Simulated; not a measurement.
Someone proposes this structure and relaxes it. Ga2H2Cl4, drawn as Cl2HGa–GaHCl2 with both hydrogens terminal (intended: bonds 4 Cl–Ga, 1 Ga–Ga, 2 Ga–H), torsions set: Cl4-Ga1-Ga2-Cl7 = 60 deg.

```xyz
8

Ga     1.3727    -0.4282    -0.0166
Ga    -1.3885     0.4144    -0.0026
H     -0.6551    -0.1108    -1.3094
Cl     2.2318     0.0487     1.8059
Cl     2.2495     0.0362    -1.8346
H      0.1908    -1.4798    -0.0245
Cl    -1.4865     2.4589     0.3003
Cl    -2.5149    -0.9393     1.0814
```
Charge 0, spin multiplicity 1.

The numbers are results of PBE0/def2-TZVP, restricted, not measurements.

After 35 energy evaluations the energy has fallen by 147.6 kJ/mol and it rearranges. Against the intended bonding: Newly counted as bonds: Ga1–H3 (2.43 → 1.77 Å), Ga2–Cl4 (4.06 → 2.32 Å). The end point (C1), with one bridging H and one bridging Cl: minimum.

Final geometry:
```xyz
8

Ga     1.1787    -0.7738    -0.4609
Ga    -1.1466     0.5827     0.4309
H     -0.4540    -0.2583    -0.8904
Cl     0.8267     0.2779     1.6156
Cl     2.4724     0.4610    -1.6164
H      1.2366    -2.3070    -0.2965
Cl    -1.4234     2.6287    -0.0588
Cl    -2.6907    -0.6112     1.2764
```

Another start of this set ends 33.75 kJ/mol lower at this level (bonds 6 Cl–Ga, 2 Ga–H; C2v). Bonds are judged by distance (1.2 times the sum of covalent radii, 1.32 for bridging hydrogen, 1.5 where pieces are held stiffly; atoms across a flat four-ring of two O, N, S or halogen bridges, and doubly bridged s-block atoms, are not joined).
